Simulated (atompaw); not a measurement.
# Building the PAW (atompaw) potential for cerium (PBEsol, scalar-relativistic).

Ce, PAW, made with atompaw 4.2.0.5 (PBEsol, scalar-relativistic). Core [Kr] 4d10 5s2, reference 4f1 5p6 5d1 6s2 6p0. Waves: 6s (bound): rc 3.00 bohr; 6s channel at 0.25 Ry: rc 3.00 bohr; 5p (bound): rc 2.50 bohr; 6p (bound, empty): rc 2.65 bohr; 5d (bound): rc 3.00 bohr; 5d channel at 0.25 Ry: rc 3.00 bohr; 4f (bound): rc 1.10 bohr; 4f channel at 0.2 Ry: rc 1.10 bohr. Local part: troulliermartins scheme with l = 4 at 0 Ry, radius 2.60 bohr. Core correction: smooth core density matched at 2.30 bohr. Augmentation charge: besselshape compensation charge, radius 2.90 bohr; PAW radius 3.00 bohr; waves and projectors: custom rrkj vanderbiltortho.

All-electron outer shells of the reference configuration (PBEsol, scalar-relativistic, ld1.x):

```json
{"shell": "4d", "level (eV)": "-110.40", "outermost node (bohr)": "0.31", "outermost maximum (bohr)": "0.66"}
{"shell": "5s", "level (eV)": "-40.61", "outermost node (bohr)": "0.75", "outermost maximum (bohr)": "1.37"}
{"shell": "5p", "level (eV)": "-23.22", "outermost node (bohr)": "0.81", "outermost maximum (bohr)": "1.55"}
{"shell": "4f", "level (eV)": "-5.42", "outermost node (bohr)": "–", "outermost maximum (bohr)": "0.71"}
{"shell": "6s", "level (eV)": "-3.77", "outermost node (bohr)": "1.82", "outermost maximum (bohr)": "3.72"}
{"shell": "5d", "level (eV)": "-3.07", "outermost node (bohr)": "0.92", "outermost maximum (bohr)": "2.18"}
{"shell": "6p", "level (eV)": "-1.33", "outermost node (bohr)": "2.15", "outermost maximum (bohr)": "4.84"}
```

(1) Does the generator finish with these settings?

Results:

(1) No. atompaw 4.2.0.5 stopped with "atompaw: The overlap operator has at least one negative eigenvalue!": the overlap operator built from these waves and projectors is not positive definite.

Timing: the atompaw run behind this lasted 18 s of wall time on one thread (processor not recorded).
